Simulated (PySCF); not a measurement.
Compound: C6H8ClNSi.
Atom-mapped SMILES: `[N:1]#[C:2][C@H:3]1[CH2:4][CH2:5][SiH2:6]/[C:7]1=[CH:8]/[Cl:9]`

Geometry (GFN2-xTB, Å), atoms numbered from 1 in this order:
```
atom  x, y, z in Å
N1    -0.795   -0.371    2.867
C2    -0.263   -0.567    1.875
C3     0.392   -0.791    0.607
C4    -0.609   -1.355   -0.413
C5    -1.546   -0.228   -0.852
Si6   -0.416    1.295   -1.051
C7     0.884    0.548    0.103
C8     2.038    1.083    0.461
Cl9    3.157    0.335    1.548
H10    1.226   -1.481    0.777
H11   -1.162   -2.193    0.016
H12   -0.047   -1.723   -1.275
H13   -2.091   -0.511   -1.750
H14   -2.287   -0.050   -0.072
H15   -0.985    2.539   -0.542
H16    0.120    1.444   -2.406
H17    2.377    2.039    0.098
```

Probes without a nucleus sit at each ring's centroid and 1 Å off its mean plane on both sides; NICS is minus the shielding there, NICSzz its component along the normal. Level: GIAO PBE0/pcSseg-1 (PySCF, non-relativistic, gas phase) on the GFN2-xTB geometry, one conformer.

Ring bond lengths (Å), with Mayer bond orders in brackets: C3–C4 1.537 (1.01), C4–C5 1.530 (1.01), C5–Si6 1.906 (0.91), Si6–C7 1.892 (0.82), C7–C3 1.512 (0.98).

Q: What do the NICS probes read (ppm)?

A: 
```tsv
ring	type	NICS(0)	NICS(1), two faces	NICS(1)zz, two faces	rms pucker (Å)	centre to ring atoms, mean (Å)
C3–C4–C5–Si6–C7	5-membered ring with Si; formal bonds all single	-3.4	-3.2 / -3.8	-1.4 / -2.9	0.18	1.40
```

Q: What can be read from them?

A: 
- C3–C4–C5–Si6–C7: mean NICS(1)zz -2.2 ppm, near zero. C3, C4, C5, Si6 have four or more neighbours, so the value isn't read as a sign of a π ring current.

Q: At the second NICS(1) probe listed for ring C3–C4–C5–Si6–C7, 1 Å off the ring, what do the in-plane components average?

A: The isotropic value is a third of the trace: (3 × -3.8 − (-2.9))/2 = -4.2 ppm.

Q: How shielded are the nuclei of the rings and their hydrogens (means over atoms taken as equivalent)?

A: 
```tsv
atoms	environment	σ isotropic (ppm)	principal values of the symmetric part, first atom (ppm)
C3	sp3 carbon next to a nitrile	151.1	139.7, 153.7, 159.8
C4	ring CH2 carbon	152.5	130.4, 157.4, 169.6
C5	sp3 carbon bound to silicon	176.6	158.0, 176.0, 195.9
Si6	SiH2 silicon	389.8	345.0, 382.4, 441.9
C7	fully substituted alkene carbon	43.4	-55.8, 49.8, 136.3
H10	methine hydrogen	27.88	23.7, 27.2, 32.7
H11	methylene hydrogen	29.28	24.1, 27.5, 36.2
H12	methylene hydrogen	29.97	25.0, 28.4, 36.6
H13	methylene hydrogen	30.52	25.5, 27.3, 38.7
H14	methylene hydrogen	30.04	25.7, 27.8, 36.6
H15	Si–H hydrogen	27.04	23.9, 24.6, 32.7
H16	Si–H hydrogen	27.21	23.5, 25.1, 33.0
```

The PBE0/pcSseg-1 NMR shielding run behind this (17 atoms in its input) took 77 s on one thread of Arm Neoverse N1, with a peak memory of 0.92 GiB. The host was shared with other jobs, which can slow a run.
